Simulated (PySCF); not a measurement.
Molfile (atoms numbered from 1):
```
C2H10BOP
     RDKit          3D

 15 14  0  0  0  0  0  0  0  0999 V2000
   -2.5140    0.0425    0.6316 C   0  0  0  0  0  0  0  0  0  0  0  0
   -1.2800   -0.7320    0.2271 C   0  0  0  0  0  0  0  0  0  0  0  0
   -0.1828    0.1296    0.1623 O   0  0  0  0  0  0  0  0  0  0  0  0
    1.0624   -0.4804   -0.1724 B   0  0  0  0  0  0  0  0  0  0  0  0
    2.4252    0.9630   -0.0631 P   0  0  0  0  0  0  0  0  0  0  0  0
   -3.3944   -0.6158    0.6867 H   0  0  0  0  0  0  0  0  0  0  0  0
   -2.7220    0.8416   -0.0963 H   0  0  0  0  0  0  0  0  0  0  0  0
   -2.3674    0.5119    1.6165 H   0  0  0  0  0  0  0  0  0  0  0  0
   -1.0896   -1.5498    0.9538 H   0  0  0  0  0  0  0  0  0  0  0  0
   -1.4467   -1.2244   -0.7541 H   0  0  0  0  0  0  0  0  0  0  0  0
    1.5436   -1.2827    0.6355 H   0  0  0  0  0  0  0  0  0  0  0  0
    1.2341   -0.8476   -1.3397 H   0  0  0  0  0  0  0  0  0  0  0  0
    2.6584    1.6156    1.1733 H   0  0  0  0  0  0  0  0  0  0  0  0
    2.3266    2.0922   -0.9141 H   0  0  0  0  0  0  0  0  0  0  0  0
    3.7313    0.5189   -0.3731 H   0  0  0  0  0  0  0  0  0  0  0  0
  1  2  1  0
  2  3  1  0
  3  4  1  0
  4  5  1  0
  1  6  1  0
  1  7  1  0
  1  8  1  0
  2  9  1  0
  2 10  1  0
  4 11  1  0
  4 12  1  0
  5 13  1  0
  5 14  1  0
  5 15  1  0
M  CHG  2   4  -1   5   1
M  END
```

Geometry: PBE0-D3(BJ)/def2-SVP; GIAO shifts from PySCF 2.14.0 with density-fitted response routines, gas phase, non-relativistic, averaged over equivalent atoms.

At PBE/pcSseg-1 (142 basis functions, 15 s wall time on 1 thread of an Arm Neoverse V2, shared host):
```tsv
atoms	δ (ppm)
C2	69.4
C1	20.8
O3	35.5
B4	-17.6
P5	-171.3
H13/H14/H15	3.98
H11/H12	3.81
H9/H10	3.59
H6/H7/H8	1.21
```

Shifts are taken against calculated references (same method and geometry level): ¹³C (180.03 ppm), ¹H (31.20 ppm) against TMS; ¹⁷O (334.63 ppm) against H2O; BF3·OEt2 for ¹¹B (94.77 ppm); ³¹P (295.64 ppm) against H3PO4.

**Question.** What do these become at PBE0/aug-cc-pVDZ?

**Answer.** 
```tsv
atoms	δ at PBE0/aug-cc-pVDZ	change
C2	64.2	-5.2
C1	19.5	-1.3
O3	19.3	-16.2
B4	-15.2	+2.4
P5	-166.1	+5.2
H13/H14/H15	4.02	+0.04
H11/H12	3.75	-0.06
H9/H10	3.47	-0.12
H6/H7/H8	1.15	-0.06
```

References, each an isolated molecule treated in the same way: TMS for ¹³C (σref 195.12), ¹H (σref 31.39); H2O for ¹⁷O (σref 335.91); ¹¹B (σref 110.17) against BF3·OEt2; H3PO4 for ³¹P (σref 372.04).

The largest change is at O3 (oxygen bonded to C, B). Cost: 209 basis functions, 25 s wall time on 1 thread of an Arm Neoverse V2, shared host.

Experimental scales use liquid or dissolved standards, which lie at an offset from isolated H2O (liquid H2O: subtract about 36 ppm) and H3PO4.
